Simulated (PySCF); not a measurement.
## Vertical excitation energies

Compound: C₄H₂ClFO₂S₂.
SMILES: `O=S(c1scc(c1)F)(=O)Cl`

Level of theory: PySCF, TDDFT CAM-B3LYP/def2-SVPD, vertical, gas phase, core orbitals frozen in the response. The structure is a single GFN2-xTB conformer in the gas phase; no vibrational or solvent corrections. Torsions of this conformer, `[O:1]=[S:2](=[O:3])([Cl:4])[c:5]1[cH:6][c:7]([F:8])[cH:9][s:10]1`: O1–S2–C5–C6 159°.

| state | E (eV) | λ (nm) | f | \|μ\| (D) | main configurations (H = HOMO, L = LUMO) |
| --- | --- | --- | --- | --- | --- |
| S1 | 4.95 | 250.6 | 0.128 | 2.61 | H→L (94%) |
| S2 | 5.48 | 226.3 | 0.119 | 2.40 | H-1→L (93%) |
| S3 | 5.83 | 212.8 | 0.0016 | 0.27 | H-2→L (74%), H-2→L+1 (22%) |
| S4 | 6.12 | 202.5 | 0.024 | 1.01 | H→L+1 (61%), H-1→L+1 (9%), H-4→L (8%) |
| S5 | 6.33 | 195.8 | 0.0004 | 0.13 | H→L+2 (62%), H-1→L+2 (8%) |
| S6 | 6.65 | 186.4 | 0.020 | 0.88 | H-4→L (39%), H-3→L (33%), H-5→L (12%) |
| S7 | 6.67 | 185.8 | 0.028 | 1.05 | H-1→L+1 (42%), H→L+1 (23%) |
| S8 | 6.72 | 184.6 | 0.026 | 1.01 | H-5→L (44%), H-3→L (33%) |

Triplets, Tamm–Dancoff:

| state | E (eV) | λ (nm) | main configurations (H = HOMO, L = LUMO) |
| --- | --- | --- | --- |
| T1 | 3.50 | 354.1 | H→L (66%), H-1→L (16%), H→L+1 (10%) |
| T2 | 3.98 | 311.7 | H-1→L (70%), H→L (16%), H-1→L+1 (9%) |
| T3 | 5.19 | 238.8 | H-2→L (64%), H-2→L+1 (29%) |

The lowest singlet lies at 4.95 eV (251 nm, ultraviolet) and is of moderate strength; its leading configuration is HOMO→LUMO (94%). The lowest level is also the most intense of those listed (f = 0.128). Löwdin shares by element: HOMO carbon 60% or more, sulfur 16% or more (atoms not listed hold the other 24%); LUMO sulfur 26%, chlorine 18%, carbon 14% or more (atoms not listed hold the other 42%). Of the 8 states listed, 6 reach f = 0.01 and 1 stays under 0.0005. The oscillator strengths of these states sum to 0.347; summed over the whole spectrum of an exact calculation they would give the number of electrons, 100 (Thomas–Reiche–Kuhn). Orbital energies (eV): HOMO-3 -11.43, HOMO-2 -10.80, HOMO-1 -9.80, HOMO -9.30, LUMO -1.49, LUMO+1 -0.20, LUMO+2 0.51. Only the lowest 8 singlets were computed, as vertical energies without vibronic structure.

Cost: the TDDFT CAM-B3LYP/def2-SVPD run behind this (12 atoms in its input) took 2.8 min of wall time on one thread (processor not recorded).
